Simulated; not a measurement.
C₈H₇CoO₂Se⁺, that is Co(C5H4SeMe)(CO)2 with one electron fewer. Total charge 1; doublet. Geometry PBE-D4/def2-SVP; atoms count from 1.

```xyz
19

Co    0.3030   -0.5211   -1.0776
C    -0.9024    0.2477    0.4885
Se   -1.3325    2.0734    0.5715
C     0.1045    2.6984    1.7383
C     0.2598   -0.4367    0.9914
C     0.1854   -1.8265    0.5831
C    -0.9665   -1.9861   -0.2264
C    -1.6180   -0.6971   -0.3341
H    -0.0818    3.7804    1.8734
H     1.0876    2.5516    1.2541
H     0.0476    2.1868    2.7168
H     1.0441   -0.0075    1.6268
H     0.9124   -2.6062    0.8439
H    -1.2992   -2.9122   -0.7122
H    -2.5387   -0.4932   -0.8967
C     2.0568   -0.3642   -1.2989
O     3.1973   -0.2754   -1.4209
C    -0.0941   -0.6532   -2.8044
O    -0.3656   -0.7590   -3.9166
```

Single mean-field runs in def2-TZVP are fitted with def2-universal-jkfit.

(1) Estimate the Mulliken populations from the PBE0/def2-TZVP orbitals of the program.

(2) Where does the spin sit?

(3) And the Mayer bond orders between heavy atoms (over 0.3)?

Answers

(1) 
| atom | charge (e) | spin (α − β) | d electrons |
| --- | --- | --- | --- |
| Co1 | 0.36 | 0.77 | 7.72 |
| C2 | 0.07 | 0.05 | – |
| Se3 | 0.21 | 0.18 | – |
| C4 | -0.46 | -0.01 | – |
| C5 | -0.18 | -0.04 | – |
| C6 | -0.08 | 0.05 | – |
| C7 | -0.09 | 0.04 | – |
| C8 | -0.16 | -0.04 | – |
| H9 | 0.20 | 0.00 | – |
| H10 | 0.17 | 0.01 | – |
| H11 | 0.18 | 0.00 | – |
| H12 | 0.19 | 0.00 | – |
| H13 | 0.19 | 0.00 | – |
| H14 | 0.19 | 0.00 | – |
| H15 | 0.20 | 0.00 | – |
| C16 | -0.01 | -0.02 | – |
| O17 | 0.01 | 0.01 | – |
| C18 | 0.00 | -0.01 | – |
| O19 | 0.01 | 0.01 | – |
Mulliken values depend strongly on the basis.

(2) Summed by element: Co 0.77, C 0.02, Se 0.18, H 0.01, O 0.03, of 1 unpaired in all. Largest on single atoms: Co1 0.77, Se3 0.18, C2 0.05.

(3) Co1–C5 0.53 (2.07 Å); Co1–C6 0.40 (2.12 Å); Co1–C7 0.39 (2.12 Å); Co1–C8 0.53 (2.07 Å); Co1–C16 0.80 (1.77 Å); Co1–C18 0.80 (1.78 Å); C2–Se3 1.25 (1.88 Å); C2–C5 1.13 (1.44 Å); C2–C8 1.14 (1.44 Å); Se3–C4 1.03 (1.95 Å); C5–C6 1.07 (1.45 Å); C6–C7 1.32 (1.42 Å); C7–C8 1.08 (1.45 Å); C16–O17 2.40 (1.15 Å); C18–O19 2.41 (1.15 Å).
